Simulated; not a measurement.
Relaxations of different proposals for one formula. C4H5Si, drawn as [C]1=C[SiH2]C=C1. Multiplicity 2 throughout.

Atoms are numbered as in this geometry, which each start damages in one way:

```xyz
10

C     -0.9397     1.1660    -0.3632
C      0.3369     1.4166    -0.2489
Si     1.1791    -0.2692     0.2106
C     -0.5275    -1.0813     0.1540
C     -1.4564    -0.1618    -0.1583
H      0.8320     2.3596    -0.3779
H      1.7810    -0.2259     1.5416
H      2.0923    -0.7242    -0.8358
H     -0.7846    -2.1142     0.3336
H     -2.5133    -0.3655    -0.2557
```
Charge 0, spin multiplicity 2.

Level of theory: B3LYP (VWN5)/def2-TZVP, unrestricted.

```tsv
	start	first stationary point	final structure	point group	ΔE (kcal/mol)
A	all coordinates scaled by 1.25	minimum	same bonds	Cs	0.0
B	bond C4-H9 stretched by 0.5 A	minimum	same bonds	Cs	0.0
C	positions of Si3 and C5 exchanged	minimum	lost C–C, C–Si, Si–H, Si–H …; formed C–Si, C–C, Si–H, C–H … (bonds: 3 C–C, 4 C–H, 2 C–Si, 1 H–Si)	Cs	25.2
D	positions of Si3 and C4 exchanged	minimum	lost C–Si, Si–H, Si–H, C–C …; formed C–C, Si–C, Si–H, C–H … (bonds: 3 C–C, 4 C–H, 2 C–Si, 1 H–Si)	C1	19.8
E	all coordinates scaled by 0.88	minimum	same bonds	Cs	0.0
```

ΔE is the electronic energy of the final structure above the lowest one found. Bonds are judged by distance (1.2 times the sum of covalent radii, 1.32 for bridging hydrogen, 1.5 where pieces are held stiffly; atoms across a flat four-ring of two O, N, S or halogen bridges, and doubly bridged s-block atoms, are not joined). These are local relaxations, not a global search.
